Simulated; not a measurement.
Results of a calculation; reference values are marked as such.
Initial-state core-level shifts of the nobelium ion No+ when its valence configuration changes from [Rn] 5f14 7s1. Level of theory: scalar-relativistic Kohn-Sham, BLYP, spin-polarised, spherical densities, finite nucleus; open shells are filled with parallel spins first (spin-orbit coupling, left out, can overturn this in heavy ions); Fermi nuclear charge, rms radius 5.9 fm (estimated from 0.836 A^(1/3) + 0.57 fm) (a radial shooting solver on a logarithmic mesh with Libxc functionals). Shifts are changes of the shell-averaged eigenvalues in eV (positive: less bound); the change of the density at the nucleus, which sets a Mossbauer isomer shift, is in e/bohr^3, on a base of 1.637e+07.

valence                3d       4s       5d      6p  density at nucleus
5f12 6d2 7s1      -12.784  -12.720  -11.751  -6.238                +505
5f12 6d2 7p1      -14.531  -14.471  -13.501  -7.955                 +14
5f13 7s1 7p1       -9.315   -9.290   -8.931  -6.274                +281
5f12.5 6d2 7p0.5   -9.801   -9.769   -9.088  -5.091                 -98
5f13 6d1 7s1       -6.303   -6.283   -5.882  -3.300                +241
5f14 7p1           -1.862   -1.866   -1.879  -1.881                -388
5f13 7s2           -7.576   -7.548   -7.184  -4.570                +711
5f11.5 6d2.5 7s1  -16.111  -16.014  -14.700  -7.618                +643
5f14 6d1           +0.664   +0.661   +0.698  +0.718                -380

Time and hardware: 10 timed runs behind this took 0.33 to 0.38 s of wall time each (median 0.35 s), on one thread (processor not recorded).
